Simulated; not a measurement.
Reactions of CH$_{6}$GeOSi, SMILES `[CH3][Ge][O][SiH3]`.

Calculated with an electronic-structure code (gas phase, PBE0-D4/def2-TZVP geometries, no zero-point term in ΔE). CCSD(T)/CBS is the MP2 limit (def2-TZVPP, def2-QZVPP) plus CCSD(T) − MP2 in def2-TZVPP, frozen cores. This one scheme is used for every species. Functionals use def2-TZVPP. For Ge, Mg, Se outer-core shells are correlated without core-valence functions, which leaves a few kJ/mol of doubt a bond. Scalar relativity is left out up to krypton. One conformer a species, not always the lowest.

| reaction | CCSD/CBS(def2) (kJ/mol) | PBE0-D4 (kJ/mol) | B2PLYP (kJ/mol) | CCSD(T)/CBS(def2) (kJ/mol) |
| --- | --- | --- | --- | --- |
| `[CH3][Ge][O][SiH3]` + `COB(O)O` → `COB(O)O[SiH3]` + `[CH3][Ge][OH]` | 23 | 22 | 23 | 22 |
| `[CH3][Ge][O][SiH3]` + `[OH][Mg][OH]` → `[OH][Mg][O][SiH3]` + `[CH3][Ge][OH]` | -26 | -24 | -25 | -26 |
| `[CH3][Ge][O][SiH3]` + `FCC(F)(F)F` → `[F][Ge][O][SiH3]` + `CC(F)(F)CF` | -165 | -155 | -167 | -165 |
| `[CH3][Ge][O][SiH3]` + `[SH][GeH]` → `C[S][GeH]` + `[SiH3][O][GeH]` | 49 | 44 | 46 | 48 |
| `[CH3][Ge][O][SiH3]` + `[NH2][Mg][N]([SiH3])[SiH3]` → `[CH3][Ge][NH2]` + `[SiH3][O][Mg][N]([SiH3])[SiH3]` | -80 | -73 | -73 | -79 |
| `[CH3][Ge][O][SiH3]` + `[OH][Al]([OH])[O][SiH3]` → `[SiH3][O][Ge][O][SiH3]` + `[CH3][Al]([OH])[OH]` | 30 | 20 | 23 | 26 |
| `[CH3][Ge][O][SiH3]` + `SBS` → `[CH3][GeH]` + `[SiH3]OB(S)S` | 2 | 0 | 8 | 5 |
| `[CH3][Ge][O][SiH3]` + `BCC#C` → `BC([SiH3])C#C` + `[CH3][Ge][OH]` | 88 | 72 | 88 | 83 |
| `[CH3][Ge][O][SiH3]` + `OC(O)=[Se]` → `OC(=[Se])O[SiH3]` + `[CH3][Ge][OH]` | 16 | 15 | 18 | 13 |
| `[CH3][Ge][O][SiH3]` + `FCS` → `[SiH3][O][GeH]` + `CSCF` | 50 | 46 | 47 | 50 |

Largest T1 diagnostic: 0.016, for `OC(=[Se])O[SiH3]`.

Wall-clock times of runs on species here (4 to 15 atoms): PBE0-D4/def2-TZVPP single point (27 runs), 0.6 to 23 s each on 2 to 4 threads, plus one NVIDIA H100 GPU for 3 of the runs; PBE0-D4/def2-TZVP vibrational analysis (22 runs), 14 s to 7.9 min each on 2 to 4 threads, plus one NVIDIA H100 GPU for 3 of the runs. They ran on various AMD EPYC, Arm Neoverse and Intel Xeon processors (where recorded). Some hosts and some GPUs were shared, and the program was a development build.
